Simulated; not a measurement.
Program: an electronic-structure code. Geometries: PBE0-D4/def2-TZVP. ΔE: electronic, gas phase. CCSD(T)/CBS is the MP2 limit (def2-TZVPP, def2-QZVPP) plus CCSD(T) − MP2 in def2-TZVPP, frozen cores. Functionals use def2-TZVPP. Each species was taken in one conformer, which may not be the lowest.

`C[SiH2]C(F)(F)Cl` + `N=C(O)F` → `C[SiH2]OC(=N)F` + `FC(F)Cl`  (ligand exchange at the Si–C bond)

CCSD(T)/CBS gives -94.3 kJ/mol.

Question: Another level gave -78.2 kJ/mol. Which?
A. CCSD(T)/def2-TZVPP
B. PBE0-D4/def2-TZVPP
C. revPBE-D4/def2-TZVPP
D. HF/def2-TZVPP

Answer: C. revPBE-D4 -78.2, HF/def2-TZVPP -115.3, PBE0-D4 -86.7, CCSD(T)/def2-TZVPP -96.2 kJ/mol.

Largest T1 diagnostic among the species: 0.013.

Leaving LDA and LC-ωPBE aside and taking each functional with its dispersion term where it has one, the values, not all of them listed here, spread over 23.3 kJ/mol, from BHLYP-D4 to revPBE-D4. From PBE to PBE0 (25 % exact exchange), in def2-TZVPP and without D4, ΔE moves by −8.1 kJ/mol. In def2-TZVPP, CCSD(T) changes the Hartree–Fock value by +19.1 kJ/mol (the triples alone add +3.1 kJ/mol) and MP2 changes it by +16.8 kJ/mol.

CCSD(T)/CBS has its own doubt, a few kJ/mol and more with outer-core shells, so smaller differences from it don't rank the levels.

Wall times of runs on species here (5 to 12 atoms): revPBE-D4/def2-TZVPP single point (4 runs), 1.4 to 2.5 s each; CCSD(T)/def2-TZVPP single point (4 runs), 12 s to 6.3 min each. They ran on 2 to 4 threads of various AMD EPYC and Arm Neoverse processors (where recorded). Some hosts were shared, and the program was a development build.
